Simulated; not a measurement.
A nudged elastic band was laid between two geometries of CH4B2O (8 atoms, charge 0, multiplicity 1).

The calculation used an electronic-structure code, RKS B3LYP-D4/STO-3G.

- movable images: 5
- climbing image: yes
- spring: 5.0 eV/Å²
- optimiser: quadratic models (default)
- start path: through a guess of the saddle point
- force threshold: 0.05 eV/Å
- iteration limit: 60
- end points: relaxed

First end point:

```xyz
8
Properties=species:S:1:pos:R:3
B -0.555 0.651 -0.622
C 0.683 0.327 0.315
B -0.123 -1.036 0.228
O -0.911 -0.693 -0.900
H -1.201 1.575 -0.945
H 0.858 0.850 1.263
H 1.623 0.281 -0.256
H -0.282 -2.011 0.861
```

Last end point:

```xyz
8
Properties=species:S:1:pos:R:3
B -0.304 1.362 -0.190
C 0.884 0.289 0.433
B -0.163 -0.762 0.102
O -0.790 -0.003 -0.963
H -1.736 -0.200 -1.274
H 1.306 0.368 1.441
H 1.683 0.436 -0.314
H -0.788 -1.547 0.709
```

Problem. Which bonds break or form, and what moves?

Solution. Bonds broken: B1–H5. Bonds formed: O4–H5.

Problem. What energy profile does the band end with?

Solution. It converged. The highest image is number 4 of 0 to 6, 559.3 kJ/mol above the first end and 61.8 kJ/mol above the last; the last end lies 497.5 kJ/mol above the first. Neighbouring images differ by up to 2.4 eV, so the band resolves the path poorly. A vibrational analysis at the climbing image gives one clearly imaginary mode, 1375i cm⁻¹: a first-order saddle point. The orbitals stay closed-shell, which can raise the energy where a bond breaks towards radicals; this wasn't checked here. Limits of this set-up: minimal basis.

```csv
image,path coordinate (Å),energy (kJ/mol),B1–H5 (Å),O4–H5 (Å)
0,0.00,0.0,1.17,2.29
1,0.53,17.0,1.17,2.22
2,1.05,100.5,1.17,2.00
3,1.58,336.1,1.27,1.57
4,2.11,559.3,1.64,1.12
5,2.51,518.4,2.06,1.02
6,2.92,497.5,2.38,1.01
```

Problem. What is the geometry of the highest image?

Solution. 
```xyz
8
Properties=species:S:1:pos:R:3
B -0.334 1.118 -0.435
C 0.845 0.288 0.413
B -0.132 -0.857 0.098
O -0.719 -0.251 -1.111
H -1.674 0.308 -0.933
H 1.193 0.496 1.432
H 1.681 0.407 -0.300
H -0.767 -1.566 0.781
```

The run took 48 s on 1 thread of Arm Neoverse V2 (shared host), peak memory 0.18 GiB.
